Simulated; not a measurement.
Isolated molecules relaxed with PBE0-D4/def2-TZVP; ΔE leaves out vibrations. CCSD(T)/CBS is the MP2 limit (def2-TZVPP, def2-QZVPP) plus CCSD(T) − MP2 in def2-TZVPP, frozen cores. This one scheme is used for every species. For As outer-core shells are correlated without core-valence functions, which leaves a few kJ/mol of doubt a bond. Scalar relativity is left out up to krypton. Each species was taken in one conformer, which may not be the lowest.

Consider the ligand exchange at the Si–C bond: `O=CC[SiH3]` + `CO[AsH2]` → `CO[AsH][SiH3]` + `CC=O`.

```csv
species,CCSD(T)/def2-TZVPP energy (Eh)
`O=CC[SiH3]`,-443.84293
`CO[AsH2]`,-2350.61224
`CO[AsH][SiH3]`,-2640.87197
`CC=O`,-153.59046
```

(1) Work out ΔE.

Largest T1 diagnostic among the species: 0.014.

## Answers

(1) ΔE = (-2640.87197) + (-153.59046) − (-443.84293) − (-2350.61224) = -0.00726 Eh = -0.20 eV. CCSD(T)/CBS gives -0.23 eV.

Leaving LDA and LC-ωPBE aside and taking each functional with its dispersion term where it has one, the values, not all of them listed here, spread over 0.12 eV, from PBE-D4 to ωB97M-V. LDA lies +0.09 eV from PBE without D4. From BLYP to BHLYP (50 % exact exchange), in def2-TZVPP and without D4, ΔE moves by +0.07 eV.

Wall-clock times of runs on species here (7 to 11 atoms): PBE-D4/def2-TZVPP single point (4 runs), 0.8 to 5.5 s each; PBE0-D4/def2-TZVP vibrational analysis (4 runs), 21 s to 13 min each. They ran on 2 to 4 threads of Arm Neoverse V1 (where recorded). Some hosts were shared, so the times are rough. The program was a development build.
